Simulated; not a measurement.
All-electron atom: Pm2+ in [Xe] 4f5. All-electron calculation, scalar-relativistic Kohn-Sham, PBE, spin-polarised, spherical densities, point nucleus; open shells are filled with parallel spins first (spin-orbit coupling, left out, can overturn this in heavy ions). Program: a radial shooting solver on a logarithmic mesh with Libxc functionals.

Local quantities along the radius. ELF = 1/(1 + alpha^2) is the electron localisation function; alpha = (tau - tau_W)/tau_unif compares the Pauli kinetic energy density with that of the uniform gas (summed over spins). tau is taken from the large components.

```
   r/bohr * ELF (the largest magnitude, 0.999, reaches the edge; | marks zero)
 0.002358 |                                                      *
 0.003195 |                                                      *
  0.00433 |                                                      *
 0.005869 |                                                      *
 0.007954 |                                                      *
  0.01069 |                                                     *
  0.01449 |                                                   *
  0.01964 |                                          *
  0.02662 |                        *
  0.03608 |                 *
  0.04851 |                            *
  0.06574 |                                        *
  0.08909 |                                   *
   0.1207 |                  *
   0.1636 |                          *
     0.22 |                                        *
   0.2982 |                           *
   0.4041 |            *
   0.5477 |                                      *
   0.7422 |                                  *
    1.006 |                *
    1.352 |                           *
    1.833 |                                    *
    2.484 |                     *
    3.367 | *
    4.563 *
    6.134 *
```

On this mesh the ELF has minima near r = 0.036, 0.12, 0.40, 1.0 bohr, which separate the shells, and maxima near 0.077 (0.74), 0.22 (0.75), 0.64 (0.73), 1.8 (0.68).

Run time: the run behind this needed 0.39 s of wall time on one thread of Arm Neoverse N1. The host was shared with other jobs, which can slow a run.
